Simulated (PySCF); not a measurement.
Species: C4H12Si.
Bonds: C1–C2, C2–C3, C2–C4, C2–Si5. Hydrogens: H6, H7, H8 on C1; H9, H10, H11 on C3; H12, H13, H14 on C4; H15, H16, H17 on Si5.

The same species was optimised twice, with GFN2-xTB and with PBE0-D3(BJ)/def2-SVP (PySCF), and the same property calculations (PySCF, gas phase) were run on both structures.

| coordinate | GFN2-xTB | PBE0-D3(BJ)/def2-SVP | change |
| --- | --- | --- | --- |
| Si5–H17 (Å) | 1.464 | 1.497 | +0.033 |
| Si5–H16 (Å) | 1.464 | 1.497 | +0.033 |
| Si5–H15 (Å) | 1.464 | 1.497 | +0.033 |
| C4–H12 (Å) | 1.090 | 1.105 | +0.015 |
| C3–H10 (Å) | 1.091 | 1.105 | +0.014 |
| C1–H6 (Å) | 1.091 | 1.105 | +0.014 |
| C4–H13 (Å) | 1.088 | 1.102 | +0.014 |
| C3–H9 (Å) | 1.088 | 1.102 | +0.014 |
| C1–H8 (Å) | 1.088 | 1.102 | +0.014 |
| C4–H14 (Å) | 1.088 | 1.102 | +0.014 |
| C3–H11 (Å) | 1.088 | 1.102 | +0.014 |
| C1–H7 (Å) | 1.088 | 1.102 | +0.014 |
| C2–Si5 (Å) | 1.917 | 1.905 | -0.012 |
| C2–C4 (Å) | 1.529 | 1.531 | +0.002 |
| C2–C3 (Å) | 1.530 | 1.531 | +0.001 |
| C1–C2 (Å) | 1.529 | 1.531 | +0.002 |
| C3–C2–Si5 (°) | 110.3 | 108.9 | -1.4 |
| C2–Si5–H15 (°) | 109.2 | 110.5 | +1.3 |
| H16–Si5–H17 (°) | 109.7 | 108.5 | -1.2 |
| C2–Si5–H16 (°) | 109.2 | 110.5 | +1.3 |
| C1–C2–C4 (°) | 108.7 | 109.9 | +1.2 |
| C4–C2–Si5 (°) | 110.2 | 109.0 | -1.2 |
| C1–C2–C3 (°) | 108.7 | 109.9 | +1.2 |
| H15–Si5–H16 (°) | 109.6 | 108.5 | -1.1 |

Rotational constants: A = 4414, B = 2791, C = 2791 MHz (GFN2-xTB) against A = 4322, B = 2820, C = 2819 MHz (PBE0-D3(BJ)/def2-SVP).

On the GFN2-xTB structure: lowest singlet, TDDFT (eV) 7.25 [PBE0/def2-SVPD]; lowest triplet, Tamm–Dancoff (eV) 6.86 [PBE0/def2-SVPD]; isotropic polarisability (au) 77.9 [PBE0/def2-SVPD]; HOMO (eV) -7.91 [PBE0/def2-SVPD]; LUMO (eV) 0.46 [PBE0/def2-SVPD]; dipole (D) 0.59 [PBE0/def2-SVPD]; HOMO (eV) -7.95 [PBE0/pcSseg-1]; LUMO (eV) 0.81 [PBE0/pcSseg-1]; dipole (D) 0.58 [PBE0/pcSseg-1]; GIAO shielding of C1/C3/C4 (mean) (ppm) 156.3 [PBE0/pcSseg-1]; GIAO shielding of C2 (ppm) 167.4 [PBE0/pcSseg-1]; GIAO shielding of Si5 (ppm) 399.6 [PBE0/pcSseg-1].

Question: What do these properties become on the PBE0-D3(BJ)/def2-SVP structure?

Answer: 
| property | level | on GFN2-xTB | on PBE0-D3(BJ)/def2-SVP | change |
| --- | --- | --- | --- | --- |
| lowest singlet, TDDFT (eV) | PBE0/def2-SVPD | 7.25 | 7.21 | -0.04 |
| lowest triplet, Tamm–Dancoff (eV) | PBE0/def2-SVPD | 6.86 | 6.87 | +0.01 |
| isotropic polarisability (au) | PBE0/def2-SVPD | 77.9 | 79.7 | +1.8 |
| HOMO (eV) | PBE0/def2-SVPD | -7.91 | -7.89 | +0.02 |
| LUMO (eV) | PBE0/def2-SVPD | 0.46 | 0.43 | -0.03 |
| dipole (D) | PBE0/def2-SVPD | 0.59 | 0.80 | +0.21 |
| energy, GFN2-xTB geometry as zero (kcal/mol) | PBE0/def2-SVPD | 0.0 | -1.6 | -1.6 |
| HOMO (eV) | PBE0/pcSseg-1 | -7.95 | -7.94 | +0.01 |
| LUMO (eV) | PBE0/pcSseg-1 | 0.81 | 0.81 | 0.00 |
| dipole (D) | PBE0/pcSseg-1 | 0.58 | 0.81 | +0.23 |
| energy, GFN2-xTB geometry as zero (kcal/mol) | PBE0/pcSseg-1 | 0.0 | -1.1 | -1.1 |
| GIAO shielding of C1/C3/C4 (mean) (ppm) | PBE0/pcSseg-1 | 156.3 | 155.1 | -1.2 |
| GIAO shielding of C2 (ppm) | PBE0/pcSseg-1 | 167.4 | 168.0 | +0.6 |
| GIAO shielding of Si5 (ppm) | PBE0/pcSseg-1 | 399.6 | 395.1 | -4.5 |

The heavy atoms differ by 0.020 Å rms after alignment. Among all bonds Si5–H15, Si5–H16 and Si5–H17 change most and about equally (+0.033 Å). Changes are differences of the printed values. Neither structure is proved a minimum here.

Wall times with 17 atoms in the input: PBE0/pcSseg-1 NMR shielding (2 runs), 15 to 24 s each; PBE0-D3(BJ)/def2-SVP geometry optimisation, 37 s; TDDFT PBE0/def2-SVPD (2 runs), 28 to 62 s each. They ran on one thread (processor not recorded). The times give a sense of scale, and aren't a controlled comparison.
